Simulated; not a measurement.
Reactions of CH₆BFOSi, SMILES `CB(F)[SiH2]O`.

Computed with an electronic-structure code on PBE0-D4/def2-TZVP structures; ΔE is electronic, products minus reactants. CBS: MP2 limit from def2 TZ/QZ plus the TZ coupled-cluster correction, frozen cores. This one scheme is used for every species. DFT in def2-TZVPP. For Ga outer-core shells are correlated without core-valence functions, which leaves a few kJ/mol of doubt a bond. Scalar relativity is left out up to krypton. Each species was taken in one conformer, which may not be the lowest. Close contacts that the SMILES don't draw, and that count in the energies: Al···F 2.01 Å in `CB(F)[NH][AlH2]`; Ga···O 2.24 Å in `O[SiH2][CH2][GaH2]`.

```json
{"reaction": "`CB(F)[SiH2]O` + `C[SiH](O)O` → `C[SiH](O)O[SiH2]O` + `CBF`", "PBE0-D4 (eV)": "-1.59", "CCSD(T)/CBS(def2) (eV)": "-1.74"}
{"reaction": "`CB(F)[SiH2]O` + `C#CCCl` → `CB(F)CCl` + `C#C[SiH2]O`", "PBE0-D4 (eV)": "-1.04", "CCSD(T)/CBS(def2) (eV)": "-1.18"}
{"reaction": "`CB(F)[SiH2]O` + `C[CH](C)[AlH][OH]` → `CB(F)[SiH3]` + `C[CH](C)[Al]([OH])[OH]`", "PBE0-D4 (eV)": "-0.66", "CCSD(T)/CBS(def2) (eV)": "-0.67"}
{"reaction": "`CB(F)[SiH2]O` + `OBF` → `O[SiH2]OBF` + `CBF`", "PBE0-D4 (eV)": "-1.32", "CCSD(T)/CBS(def2) (eV)": "-1.49"}
{"reaction": "`CB(F)[SiH2]O` + `[OH][Al-]1([OH])[O]C(C(F)(F)F)=CC(C(F)(F)F)=[O+]1` → `C[B-]1(F)OC(C(F)(F)F)=CC(C(F)(F)F)=[O+]1` + `O[SiH2][Al]([OH])[OH]`", "PBE0-D4 (eV)": "0.68", "CCSD(T)/CBS(def2) (eV)": "0.77"}
{"reaction": "`CB(F)[SiH2]O` + `N=C=O` → `O=C=N[SiH2]O` + `CBF`", "PBE0-D4 (eV)": "-1.34", "CCSD(T)/CBS(def2) (eV)": "-1.46"}
{"reaction": "`CB(F)[SiH2]O` + `[SiH3]S` → `O[SiH2][SiH2]S` + `CBF`", "PBE0-D4 (eV)": "-0.37", "CCSD(T)/CBS(def2) (eV)": "-0.33"}
{"reaction": "`CB(F)[SiH2]O` + `[NH2][AlH2]` → `CB(F)[NH][AlH2]` + `O[SiH3]`", "PBE0-D4 (eV)": "-1.51", "CCSD(T)/CBS(def2) (eV)": "-1.61"}
{"reaction": "`CB(F)[SiH2]O` + `N=CF` → `O[SiH2]/N=C/F` + `CBF`", "PBE0-D4 (eV)": "-0.94", "CCSD(T)/CBS(def2) (eV)": "-1.03"}
{"reaction": "`CB(F)[SiH2]O` + `O[CH2][GaH2]` → `O[SiH2][CH2][GaH2]` + `CB(O)F`", "PBE0-D4 (eV)": "-3.51", "CCSD(T)/CBS(def2) (eV)": "-3.61"}
```

Largest T1 diagnostic: 0.018, for `N=C=O`.

Wall-clock times of runs on species here (4 to 20 atoms): PBE0-D4/def2-TZVPP single point (27 runs), 0.75 to 14 s each on 2 to 11 threads, plus one NVIDIA H100 GPU for 4 of the runs; PBE0-D4/def2-TZVP vibrational analysis (20 runs), 16 s to 3.1 min each on 2 to 4 threads, plus one NVIDIA H100 GPU for one of the runs. They ran on various AMD EPYC, Arm Neoverse and Intel Xeon processors (where recorded). Some hosts and some GPUs were shared with other jobs. The program was a development build.
